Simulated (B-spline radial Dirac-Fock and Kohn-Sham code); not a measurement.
Core and valence levels of Th⁴²⁺

System: the Th⁴²⁺ ion, [Kr] 4d10 4f2; nuclear rms radius 5.7848 fm (A = 232).

Level of theory: ΔSCF Dirac-Fock with Breit, self-energy and vacuum polarisation, finite nucleus, configuration average; a radial B-spline solver. Electron correlation is not included. Energies are counted from the vacuum level.

All terms are in eV, carry their sign (relaxation lowers the binding energy) and add up to the binding energy; ⟨r⟩ is the mean radius of the orbital in the initial state.

```tsv
subshell	−ε (Koopmans)	relaxation	Gaunt	retardation	QED	binding energy	⟨r⟩ (bohr)
K	112224.0	-75.16	-492.77	47.49	-236.87	111466.7	0.014
L1	22429.2	-34.60	-60.34	4.74	-38.63	22300.4	0.058
L2	21649.3	-40.14	-101.35	10.01	-2.63	21515.2	0.048
L3	18212.7	-34.62	-65.55	15.32	-4.92	18123.0	0.057
M1	7017.2	-11.59	-12.60	1.00	-9.22	6984.8	0.151
M2	6667.0	-12.79	-20.76	1.72	-0.91	6634.3	0.142
M3	5860.7	-10.72	-13.24	3.19	-1.35	5838.5	0.159
M4	5309.9	-13.36	-9.43	0.88	0.63	5288.6	0.138
M5	5145.8	-12.60	-6.78	0.96	0.21	5127.6	0.143
N1	2958.8	-2.14	-3.77	0.36	-2.77	2950.5	0.315
N2	2799.6	-2.29	-6.02	0.55	-0.26	2791.6	0.312
N3	2557.4	-1.83	-3.78	0.99	-0.41	2552.3	0.339
N4	2302.9	-2.07	-2.53	0.30	0.17	2298.8	0.329
N5	2254.9	-1.89	-1.77	0.33	0.05	2251.6	0.337
N6,7	1959.6	-2.32	-0.39	0.09	0.14	1957.1	0.313
```

For the deepest level, K (1s), the Breit terms make up -0.399 % of the binding energy, QED -0.213 % and orbital relaxation -0.067 %.

Going to the tabulated ground configuration of the next ion removes an electron from N6,7 (4f), computed at 1957.1 eV. NIST lists 1980 ± 100 eV as the ionisation energy of this species (theoretical), +22.86 eV from the computed value, within the stated uncertainty.
